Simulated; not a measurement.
Reactions of CH$_{2}$F$_{2}$O (`OC(F)F`).

Computed with an electronic-structure code on PBE0-D4/def2-TZVP structures; ΔE is electronic, products minus reactants. CCSD(T)/CBS adds triple-zeta CCSD(T) − MP2 to the extrapolated MP2 energy (def2 sets, frozen cores). This one scheme is used for every species. Functionals use def2-TZVPP. Open shells (•) are unrestricted, without spin–orbit coupling. One conformer a species, not always the lowest.

```csv
reaction,B2PLYP (kJ/mol)
`OC(F)F` + `FC(F)C(F)F` → `FC(F)C(F)(F)C(F)F` + H₂O,26
`OC(F)F` + `BCl` → `OC(F)BCl` + H–F,2
`OC(F)F` + `CCO` → `CCOC(F)F` + H₂O,-3
`OC(F)F` + `[SiH3]`• → `[O]C(F)F`• + SiH₄,103
```

Q: Give the CCSD(T)/CBS values in the same order. (Best estimate.)

A: Computed: 12, -10, -9, 112 kJ/mol.

Largest T1 diagnostic: 0.016, for `[O]C(F)F`•.

Wall times of runs on species here: PBE0-D4/def2-TZVP vibrational analysis (12 runs), 0.8 s to 3.2 min each. They ran on 2 to 4 threads of AMD EPYC 7R13 or Arm Neoverse V2 (where recorded), plus one NVIDIA H100 GPU for one of the runs. Some shared hosts and GPUs; development build.
